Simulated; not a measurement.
**Reading a saddle point**

A first-order saddle point of SiH2F4, singlet, PBE0-D4/def2-TZVP, with one imaginary mode of 1057i cm⁻¹:

```csv
atom,x (Å),y (Å),z (Å)
Si1,-0.3423,0.2080,-0.0157
F2,1.0354,-0.3421,1.0975
F3,-1.1553,0.3402,-1.3763
F4,-0.0174,1.7103,0.3021
F5,-1.3917,-0.5056,0.9079
H6,1.1570,-0.7191,-0.0059
H7,0.7144,-0.6916,-0.9096
```

Program: an electronic-structure code. Basis: def2-TZVPP and def2-QZVPP. Cores are frozen in the correlated methods. Extrapolation: Hartree–Fock as exp(−7.88 √X), correlation as X^−2.97.

Q: Which contacts change along the imaginary mode, and what lies on either side? (Judge from chemistry; the calculation decides.)

A: By the calculation: The step is SiF₄ ([F][Si]([F])([F])[F]) + H₂ → SiHF₃ ([F][SiH]([F])[F]) + HF, with the molecules in contact on both sides. Shortening one way: Si1–H7, F2–H6; lengthening the same way: Si1–F2, H6–H7.
| pair | one side (Å) | saddle (Å) | other side (Å) |
| --- | --- | --- | --- |
| Si1–H7 | 3.84 | 1.65 | 1.46 |
| F2–H6 | 3.06 | 1.17 | 0.92 |
| Si1–F2 | 1.56 | 1.85 | 3.45 |
| H6–H7 | 0.75 | 1.01 | 3.18 |

Q: Which side is lower, and how far does the saddle lie above each? (Judge from chemistry; the value comes from the calculation.)

A: By the calculation: The side with Si1–F2, H6–H7 short is lower by 113.1 kJ/mol; the saddle lies 264.9 kJ/mol above it and 151.8 kJ/mol above the other (CCSD(T) at an estimated basis limit (MP2 extrapolated from triple and quadruple zeta, plus CCSD(T) − MP2 in triple zeta); electronic energies).

No T1 diagnostic of these runs exceeds 0.013.

Labels in which every atom is bracketed show which atoms are joined, not bond orders.

For scale, one of the runs: CCSD(T)/def2-TZVPP, 194 basis functions, launched by `dft run in.yaml --threads 4 --pin off --events-out ev --progress --plain --max-ram 9574MiB`. The run took 86 s on 4 CPU threads of an Intel Xeon (shared host), with 2.5 GiB of host memory at its peak.
